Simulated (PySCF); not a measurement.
Simulated characterisation data

PySCF 2.14.0 with density-fitted response routines calculation with coordinates at the GFN2-xTB level and shielding tensors at PBE0/pcSseg-1 (GIAO); isolated molecule, single conformer, relativity neglected, equivalent nuclei averaged.

Referencing at the same level of theory: 1H (31.72 ppm), 13C (186.93 ppm) vs TMS. Splittings of carbon signals by F and P are missing where no couplings were computed. Where no couplings were computed, multiplicities follow the n + 1 count of equivalent neighbours, and m marks all less simple cases (inequivalent or close neighbours, rings, F or P nearby). Shifts are as computed. Against solution values, carbons near 30 ppm lie about +3 ppm off and those near 130 ppm about +5 ppm. Of 1211 compounds with measured shifts, 218 miss one by over three times the rms of a fit or turn the order of signals round; such compounds aren't used in these exercises.

**1.** SMILES CO[SiH2]P, CH7OPSi. 1H NMR (500 MHz, computed): δ 5.50 (m, 2H), 3.78 (s, 3H), 0.88 (m, 2H). 13C{1H} NMR (computed): δ 53.1 (CH3).

**2.** SMILES C=C1C=C([SiH](Cl)Cl)C1=C, C6H6Cl2Si. 1H NMR (500 MHz, computed): δ 7.78 (s, 1H), 6.04 (s, 1H), 5.23 (m, 1H), 5.22 (m, 1H), 5.20 (m, 1H), 5.09 (m, 1H). 13C{1H} NMR (computed): δ 167.8, 162.9, 155.3, 154.8, 105.7, 102.8.

Timing: of two timed runs behind this (PBE0/pcSseg-1 NMR shielding; inputs of 11 to 15 atoms), the shorter took 27 s of wall time and the longer 33 s, on one thread of Intel Xeon 6975P-C (where recorded). Some hosts were shared with other jobs.
